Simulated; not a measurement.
A set of 12 reactions (ligand exchange), with CCSD(T)/CBS values in kJ/mol:

```csv
reaction,ΔE
`F[SiH](F)[CH2][GeH3]` + HI → `[GeH3][I]` + `C[SiH](F)F`,-91.0
`C#[C][GaH][CH3]` + `OCO` → `[CH3][GaH][O]CO` + `C#C`,-34.1
`[CH3][W](=[S])(=[S])[Cl]` + `CNC` → `C[N](C)[W]([CH3])(=[S])=[S]` + HCl,13.5
`[BH2][SnH2][SiH3]` + CH₃NH₂ → `C[NH][SnH2][SiH3]` + BH₃,9.3
`C=[CH][SnH2][F]` + H₂S → `[F][SnH2][SH]` + `C=C`,-77.2
`C#C[SiH](Cl)Cl` + `N[SiH](O)O` → `O[SiH](O)N[SiH](Cl)Cl` + `C#C`,-40.9
`FC[SiH2][ZnH]` + HCl → `Cl[SiH2][ZnH]` + `CF`,-111.2
`[BH2][GeH2][O]C` + `[CH2]1[NH][AlH]1` → `B[N]1[CH2][AlH]1` + `C[O][GeH3]`,-147.5
`CBNBN` + `N=CO` → `NB/N=C/O` + `CBN`,9.4
`O[SiH2][SiH2][SnH3]` + `N[SiH3]` → `O[SiH2]N[SiH3]` + `[SiH3][SnH3]`,-76.0
`C=C([SiH3])C[SiH3]` + `[SH][SnH3]` → `[SiH3][S][SnH3]` + `C=CC[SiH3]`,-68.6
`OB(O)O[Si](Cl)(Cl)Cl` + `[CH3][Al]([CH3])[OH]` → `[CH3][Al]([CH3])[O]B(O)O` + `O[Si](Cl)(Cl)Cl`,-7.0
```

Program: an electronic-structure code. Geometries: PBE0-D4/def2-TZVP. ΔE: electronic, gas phase. CCSD(T)/CBS is the MP2 limit (def2-TZVPP, def2-QZVPP) plus CCSD(T) − MP2 in def2-TZVPP, frozen cores. This one scheme is used for every species. DFT in def2-TZVPP. B3LYP here is the variant with VWN-RPA as its local correlation; programs differ in this. def2 core potentials past Kr. For Ga, Ge, I, Sn, W outer-core shells are correlated without core-valence functions, which leaves a few kJ/mol of doubt a bond. Scalar relativity is left out up to krypton. One conformer a species, not always the lowest. Close contacts that the SMILES don't draw, and that count in the energies: O···Ga 2.20 Å in `[CH3][GaH][O]CO`.

Question: Give the mean, mean absolute and largest difference (level minus CCSD(T)/CBS, kJ/mol) for: PBE-D4, r2SCAN-D4, PBE0-D4, ωB97X-V, ωB97M-V, r2SCAN, PBE0, B3LYP, HF/def2-TZVPP, MP2/def2-TZVPP, HF/def2-QZVPP, SCS-MP2/def2-QZVPP, HF/CBS(def2), MP2/CBS(def2). (Estimate.)

Answer: Computed: 
| level | mean | mean absolute | largest |
| --- | --- | --- | --- |
| PBE-D4 | 3.3 | 6.3 | 19.6 |
| r2SCAN-D4 | -0.5 | 4.4 | 10.1 |
| PBE0-D4 | 1.9 | 5.1 | 12.9 |
| ωB97X-V | -0.3 | 1.9 | 5.6 |
| ωB97M-V | -0.8 | 3.2 | -8.0 |
| r2SCAN | -0.3 | 5.2 | 13.6 |
| PBE0 | 2.7 | 7.4 | 17.5 |
| B3LYP | 0.7 | 6.7 | 20.9 |
| HF/def2-TZVPP | -3.9 | 10.1 | 27.1 |
| MP2/def2-TZVPP | -1.7 | 3.2 | -10.3 |
| HF/def2-QZVPP | -4.2 | 10.6 | 27.5 |
| SCS-MP2/def2-QZVPP | -1.9 | 3.8 | -9.6 |
| HF/CBS(def2) | -4.2 | 10.7 | 27.6 |
| MP2/CBS(def2) | -2.2 | 3.6 | -6.4 |

The largest T1 diagnostic in the set is 0.022, for `[CH3][W](=[S])(=[S])[Cl]` (customary mark 0.02).

CCSD(T)/CBS is a level of theory with its own doubt, and the functionals carry their triple-zeta basis error, so these figures describe this set and don't rank the functionals.

Wall times of runs on species here (2 to 16 atoms): PBE-D4/def2-TZVPP single point (46 runs), 0.2 to 6 s each on 2 to 4 threads, plus one NVIDIA H100 GPU for 4 of the runs; B97M-V/def2-TZVPP single point (38 runs), 0.55 to 23 s each on 2 to 4 threads, plus one NVIDIA H100 GPU for one of the runs; MP2/def2-QZVPP single point (32 runs), 4 to 46 s each on 2 to 4 threads, plus one NVIDIA H100 GPU for 5 of the runs; PBE0-D4/def2-TZVP vibrational analysis (38 runs), 1.5 s to 4.8 min each on 2 to 4 threads, plus one NVIDIA H100 GPU for one of the runs. They ran on various AMD EPYC, Arm Neoverse and Intel Xeon processors (where recorded). Some hosts and some GPUs were shared with other jobs. The program was a development build.
